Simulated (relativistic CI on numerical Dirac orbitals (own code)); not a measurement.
## Fr XXXII: q coefficients and field-shift factors

These numbers are calculated, not measured: Dirac-Coulomb-Breit CI, orbitals from a KLI potential per configuration, derivatives by finite differences, unscaled Slater integrals, QED left out (own radial code, finite nucleus).

Configurations in the expansion (outside the closed core [Ar] 3d10 4p6 4d10): 4s²4f¹⁰, 4s²4f⁹5s, 4s²4f⁸5s², 4s4f¹¹, 4f¹². Levels of other configurations are missing.

With x = (α/α₀)² − 1 an excitation energy changes as ω = ω₀ + qx; K = 2q/ω₀ is the relative enhancement. Terms are leading LS components, so labels can repeat. The field-shift factor is F = δν/δ⟨r²⟩ for the transition from the lowest level.

Lowest level 4s²4f¹⁰ ⁵I8.

| Level | ω₀ (cm⁻¹) | q (cm⁻¹) | K | F (GHz/fm²) |
| --- | --- | --- | --- | --- |
| 4s²4f¹⁰ ³G5 | 45225.1 | -1368 | -0.0605 | 0.662 |
| 4s²4f¹⁰ ³D2 | 54159.1 | -4240 | -0.157 | 0.6 |
| 4s²4f¹⁰ ⁵I7 | 56995.8 | 61110 | 2.14 | 5.09 |
| 4s²4f¹⁰ ³H6 | 61244.2 | 20990 | 0.685 | 2.48 |
| 4s²4f¹⁰ ³F4 | 77406.2 | 12310 | 0.318 | 2.17 |
| 4s²4f¹⁰ ³F4 | 84258.5 | 16400 | 0.389 | 2.54 |
| 4s²4f¹⁰ ³K8 | 87560.5 | 50380 | 1.15 | 4.95 |
| 4s²4f¹⁰ ⁵I5 | 94048.0 | 68900 | 1.47 | 6.25 |
| 4s²4f¹⁰ ⁵S2 | 101295.7 | 42820 | 0.846 | 4.61 |
| 4s²4f¹⁰ ⁵G6 | 101410.9 | 63100 | 1.24 | 6.01 |
| 4s²4f¹⁰ ³G4 | 103199.9 | 52470 | 1.02 | 5.3 |
| 4s²4f¹⁰ ⁵F3 | 109191.0 | 62010 | 1.14 | 6.04 |
| 4s²4f¹⁰ ³D1 | 111651.9 | 59620 | 1.07 | 5.91 |
| 4s²4f¹⁰ ³L9 | 113181.1 | 52580 | 0.929 | 5.6 |
| 4s²4f¹⁰ ⁵G5 | 117477.6 | 68430 | 1.17 | 6.63 |
| 4s²4f¹⁰ ³F2 | 119934.3 | 40150 | 0.669 | 4.76 |
| 4s²4f¹⁰ ³K7 | 122326.4 | 65430 | 1.07 | 6.57 |
| 4s²4f¹⁰ ⁵D4 | 130420.6 | 70110 | 1.08 | 6.98 |
| 4s²4f¹⁰ ³M10 | 132055.2 | 54610 | 0.827 | 6.11 |
| 4s²4f¹⁰ ³F3 | 133611.8 | 62550 | 0.936 | 6.52 |
| 4s²4f¹⁰ ³H6 | 139058.5 | 83940 | 1.21 | 8.09 |
| 4s²4f¹⁰ ³H6 | 146531.8 | 88500 | 1.21 | 8.53 |
| 4s²4f¹⁰ ¹H5 | 147447.5 | 76740 | 1.04 | 7.74 |

At this charge energies of transitions that change n are usually good to better than 1 %, and those within a shell (Δn = 0) to a few per cent. Terms inside the open d or f shell come out 10 to 20 % too wide with unscaled integrals.
